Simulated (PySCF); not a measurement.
Mean polarisability (bohr³) of eight compounds of closed-shell metals: PBE beside r2SCAN, computed with PySCF for isolated molecules in the bases named; differences from unrounded values. The eight are the first of their class met in an unordered collection, after screening for sound electronic states; none was chosen by its value. Each molecule has one DFT geometry for both levels.

```json
[
 {"molecule": "Al(Me)(OH)2(PH3) (CH₈AlO₂P), SMILES P.[OH][Al]([OH])[CH3] (of its parts, which are bonded in the computed structure), neutral, multiplicity 1", "basis": "def2-TZVP", "r2SCAN": "72.5", "PBE": "75.5", "difference": "2.9"},
 {"molecule": "Ga(F)2(vinyl) (C₂H₃F₂Ga), SMILES C=[CH][Ga]([F])[F]", "basis": "def2-TZVP", "r2SCAN": "47.6", "PBE": "49.0", "difference": "1.4"},
 {"molecule": "Al(F)(OMe)(NH2) (CH5AlFNO), SMILES C[O][Al]([NH2])[F]", "basis": "def2-TZVP", "r2SCAN": "45.7", "PBE": "47.7", "difference": "2.0"},
 {"molecule": "Al(AsH2)(Me)2 (C₂H₈AlAs), SMILES [CH3][Al]([CH3])[AsH2]", "basis": "def2-TZVP", "r2SCAN": "87.6", "PBE": "90.1", "difference": "2.5"},
 {"molecule": "C2H8AlNS, SMILES C[N](C)[AlH][SH]", "basis": "def2-TZVP", "r2SCAN": "81.6", "PBE": "[?]", "difference": "[?]"},
 {"molecule": "Ga(OH)2(PH2) (GaH4O2P), SMILES [OH][Ga]([OH])[PH2]", "basis": "def2-TZVP", "r2SCAN": "60.8", "PBE": "62.7", "difference": "1.9"},
 {"molecule": "Al(All)(H)(Me) (C4H9Al), SMILES C=C[CH2][AlH][CH3]", "basis": "def2-TZVP", "r2SCAN": "78.0", "PBE": "[?]", "difference": "[?]"},
 {"molecule": "Al(Cl)(Br)(NH2) (AlBrClH₂N), SMILES [NH2][Al]([Cl])[Br]", "basis": "def2-TZVP", "r2SCAN": "61.3", "PBE": "[?]", "difference": "[?]"}
]
```

Q: What belongs in the gaps? (An estimate is asked for; the answer gives what the named calculation found.)

A: 
- Al(Cl)(Br)(NH2) (AlBrClH₂N), SMILES [NH2][Al]([Cl])[Br], PBE: 63.7
- Al(Cl)(Br)(NH2) (AlBrClH₂N), SMILES [NH2][Al]([Cl])[Br], difference: 2.4
- Al(All)(H)(Me) (C4H9Al), SMILES C=C[CH2][AlH][CH3], PBE: 79.9
- Al(All)(H)(Me) (C4H9Al), SMILES C=C[CH2][AlH][CH3], difference: 1.9
- C2H8AlNS, SMILES C[N](C)[AlH][SH], PBE: 84.3
- C2H8AlNS, SMILES C[N](C)[AlH][SH], difference: 2.7

PBE lies below r2SCAN in 0 and above it in 8 of the eight; the mean signed difference is 2.2 and the largest 2.9 bohr³.
